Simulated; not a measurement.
Values are calculated unless marked as measured or tabulated.
Neutral copernicium inside a hard spherical wall (all orbitals vanish at R), configuration held at [Rn] 5f14 6d10 7s2 and not refilled when levels cross. Code: a radial shooting solver on a logarithmic mesh with Libxc functionals. Model: scalar-relativistic Kohn-Sham, PBEsol, spin-unpolarised, spherical densities, finite nucleus; Fermi nuclear charge, rms radius 6.07 fm (estimated from 0.836 A^(1/3) + 0.57 fm). Eigenvalues in eV, with the zero of energy where the potential of the charges vanishes at infinity; a dash marks a level that is unbound or too diffuse for the functional's potential to be trusted. A positive occupied level is held by the wall or, in an anion where self-interaction has pushed it up, behind a barrier. The pressure on the wall is -dE/dV.

| R (bohr) | E (hartree) | kinetic (hartree) | e(5f) | e(6p) | e(7s) | e(6d) | e(7p, empty) | e(7d, empty) | pressure (GPa) |
|---|---|---|---|---|---|---|---|---|---|
| free | -46898.6863 | 62046.383 | -72.523 | -61.209 | -9.318 | -8.125 | - | - | 0 |
| 20 | -46898.6863 | 62046.383 | -72.523 | -61.209 | -9.318 | -8.125 | - | - | < 0.0001 |
| 10 | -46898.6863 | 62046.384 | -72.521 | -61.207 | -9.317 | -8.123 | -0.648 | 3.196 | 0.000750 |
| 8 | -46898.6858 | 62046.390 | -72.491 | -61.178 | -9.292 | -8.096 | -0.328 | 5.059 | 0.0299 |
| 6 | -46898.6735 | 62046.510 | -72.077 | -60.778 | -8.937 | -7.735 | 1.089 | 10.029 | 1.35 |
| 5 | -46898.6205 | 62046.917 | -70.963 | -59.721 | -7.937 | -6.786 | 3.553 | 16.260 | 10.2 |
| 3 | -46896.4153 | 62058.282 | -54.216 | -44.980 | 11.654 | 8.013 | 37.388 | 73.700 | 1160 |
| 2.5 | -46892.2802 | 62076.942 | -37.782 | -31.081 | 37.743 | 24.578 | 77.284 | 128.94 | 5260 |
| 2 | -46877.7456 | 62138.046 | -2.757 | 0.955 | 110.66 | 66.488 | 178.10 | 254.91 | 31400 |
| 1.5 | -46811.7658 | 62389.677 | 86.443 | 106.27 | 357.63 | 205.48 | 484.61 | 606.20 | 286000 |

Cost: 10 timed runs behind this took 0.14 to 0.18 s of wall time each (median 0.15 s), on one thread (processor not recorded).
